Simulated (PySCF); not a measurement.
Start geometry of `F/C=C/C[AsH2]` from GFN2-xTB (Å):
```
atom  x, y, z in Å
F1    -2.4262    0.8766    1.1839
C2    -1.6324    0.3490    0.2312
C3    -0.4960   -0.2535    0.5303
C4     0.4266   -0.8149   -0.4806
As5    2.0812    0.2937   -0.6864
H6    -2.0478    0.4768   -0.7581
H7    -0.1935   -0.3171    1.5677
H8     0.7504   -1.8183   -0.1897
H9    -0.0550   -0.8833   -1.4589
H10    1.3357    1.5943   -0.7554
H11    2.2625    0.4995    0.7900
```

Question: What comes out of this run: PySCF 2.14.0, PBE0-D3(BJ)/def2-SVP geometry optimisation, gas phase?

Answer: 
```
atom  x, y, z in Å
F1    -2.4756    1.0300    1.2317
C2    -1.6498    0.5543    0.3026
C3    -0.4667    0.0236    0.6032
C4     0.4852   -0.4940   -0.4117
As5    2.1670    0.5567   -0.6197
H6    -2.0526    0.6518   -0.7114
H7    -0.1762   -0.0112    1.6589
H8     0.8148   -1.5169   -0.1675
H9     0.0276   -0.5375   -1.4126
H10    1.4640    1.9096   -0.6890
H11    2.4170    0.7057    0.8797
```

The energy falls by 0.051 eV over 7 energy and gradient evaluations, the largest force component goes from 0.0178 to 3.2e-04 Eh/bohr, and the atoms move by 0.080 Å rms after alignment. Among the bonds, As5–H10 and As5–H11 change most and about equally (+0.026 Å). Bonds longer at the end by more than 0.005 Å: 8 of 10; shorter: 2. Among the angles that change most is C3–C4–As5, from 112.1° to 115.4°. Rotational constants go from 11432, 1024, 983.6 to 12450, 977.8, 947.9 MHz. The orientation of the end geometry is arbitrary; only internal coordinates are fixed.

The run used 118 basis functions and 46 SCF cycles in all. Rough CPU time on one thread of a shared machine: about 40 s.

Not checked by PBE0-D3(BJ)/def2-SVP frequencies. The numbers are those of one conformer.

Timing: the PBE0-D3(BJ)/def2-SVP geometry optimisation behind this (11 atoms in its input) took 39 s (wall time) on one thread (processor not recorded).
